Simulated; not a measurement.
Reactions of C₂H₇ClInN (`C[NH][In]([CH3])[Cl]`).

Isolated molecules relaxed with PBE0-D4/def2-TZVP; ΔE leaves out vibrations. CCSD(T)/CBS is the MP2 limit (def2-TZVPP, def2-QZVPP) plus CCSD(T) − MP2 in def2-TZVPP, frozen cores. This one scheme is used for every species. No spin–orbit coupling; open shells (•) take unrestricted orbitals. def2 core potentials past Kr. For I, In outer-core shells are correlated without core-valence functions, which leaves a few kJ/mol of doubt a bond. Each species was taken in one conformer, which may not be the lowest.

Q: Order these by ΔE at CCSD(T)/CBS, lowest first. (Estimate.)
A. `C[NH][In]([CH3])[Cl]` + HCl → `C[NH][In]([Cl])[Cl]` + CH₄
B. `C[NH][In]([CH3])[Cl]` + HI → `[CH3][In]([Cl])[I]` + CH₃NH₂
C. `C[NH][In]([CH3])[Cl]` → `[CH3][In][Cl]`• + `C[NH]`•
D. `C[NH][In]([CH3])[Cl]` + ethanol → `CC[O][In]([CH3])[Cl]` + CH₃NH₂
E. `C[NH][In]([CH3])[Cl]` + HCl → `[CH3][In]([Cl])[Cl]` + CH₃NH₂
F. `C[NH][In]([CH3])[Cl]` + `NBN` → `CNBN` + `[CH3][In]([NH2])[Cl]`

A: B (-137.3 kJ/mol), A (-123.6 kJ/mol), E (-103.9 kJ/mol), D (-23.5 kJ/mol), F (-6.1 kJ/mol), C (+299.2 kJ/mol).

Largest T1 diagnostic: 0.016, for `[CH3][In][Cl]`•.

Wall times of runs on species here: PBE0-D4/def2-TZVP vibrational analysis (13 runs), 1.5 s to 2.6 min each. They ran on 2 to 4 threads of Arm Neoverse V1 or Arm Neoverse V2 (where recorded). Some shared hosts; development build.
